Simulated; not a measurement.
The numbers below are computed, except where a source is named.
Sr II, 37 electrons, occupied as [Ar] 3d10 4s2 4p4 5s1 4d2 (not the ground configuration). Code: a radial shooting solver on a logarithmic mesh with Libxc functionals. Model: Dirac Kohn-Sham, LDA (Slater exchange, Perdew-Wang correlation), spin-unpolarised, spherical densities, finite nucleus; open shells fill j = l - 1/2 first; Fermi nuclear charge, rms radius 4.224 fm.

Normalised radial functions P(r) = r R(r) (large component), r in bohr:

| r | 4p1/2 |
|---|---|
| 0.002053 | 0.0018 |
| 0.00276 | 0.0029 |
| 0.003711 | 0.0046 |
| 0.004989 | 0.0074 |
| 0.006654 | 0.0118 |
| 0.008946 | 0.0193 |
| 0.01203 | 0.0312 |
| 0.01617 | 0.0500 |
| 0.02174 | 0.0784 |
| 0.029 | 0.1178 |
| 0.03899 | 0.1707 |
| 0.05241 | 0.2307 |
| 0.07047 | 0.2811 |
| 0.09474 | 0.2899 |
| 0.1264 | 0.2189 |
| 0.1699 | 0.0383 |
| 0.2284 | -0.2193 |
| 0.3071 | -0.4321 |
| 0.4096 | -0.4349 |
| 0.5507 | -0.1407 |
| 0.7404 | 0.3543 |
| 0.9954 | 0.7882 |
| 1.338 | 0.9182 |
| 1.785 | 0.7265 |
| 2.4 | 0.3963 |
| 3.227 | 0.1444 |
| 4.338 | 0.0322 |
| 5.832 | 0.0038 |
| 7.779 | 0.0002 |
| 10.46 | 0.0000 |
| 14.06 | 0.0000 |

4p1/2: eigenvalue -34.706 eV, 2 radial nodes at r = 0.178, 0.603 bohr, <r> = 1.49 bohr, 90 % of the charge inside 2.22 bohr.

The run behind this took 0.14 s of wall time on one thread (processor not recorded).
